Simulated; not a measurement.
Results of a calculation; reference values are marked as such.
Initial-state core-level shifts of the lawrencium ion Lr3+ when its valence configuration changes from [Rn] 5f14. Code: a radial shooting solver on a logarithmic mesh with Libxc functionals. Model: Dirac Kohn-Sham, BLYP, spin-unpolarised, spherical densities, finite nucleus; open shells are shared between the two j in proportion to 2j + 1; Fermi nuclear charge, rms radius 5.95 fm (estimated from 0.836 A^(1/3) + 0.57 fm). Shifts are changes of the shell-averaged eigenvalues in eV (positive: less bound); the change of the density at the nucleus, which sets a Mossbauer isomer shift, is in e/bohr^3, on a base of 1.574e+07.

valence	2p	3s	3p	4s	density at nucleus
5f13.5 7p0.5	-5.012	-5.198	-5.197	-5.173	+169
5f12 7s2	-17.669	-18.512	-18.506	-18.350	+2307
5f12 7p2	-20.914	-21.746	-21.739	-21.587	+762
5f13.5 7s0.5	-4.182	-4.372	-4.371	-4.345	+504
5f13.5 6d0.5	-3.233	-3.437	-3.437	-3.415	+140
5f13 6d1	-6.539	-6.964	-6.962	-6.913	+287
5f13 7s1	-8.532	-8.926	-8.924	-8.864	+1058
5f13 7s0.5 7p0.5	-9.361	-9.751	-9.748	-9.690	+711
5f12 6d2	-13.349	-14.260	-14.256	-14.129	+599

Time and hardware: 10 timed runs behind this took 0.15 to 0.2 s of wall time each (median 0.16 s), on one thread (processor not recorded).
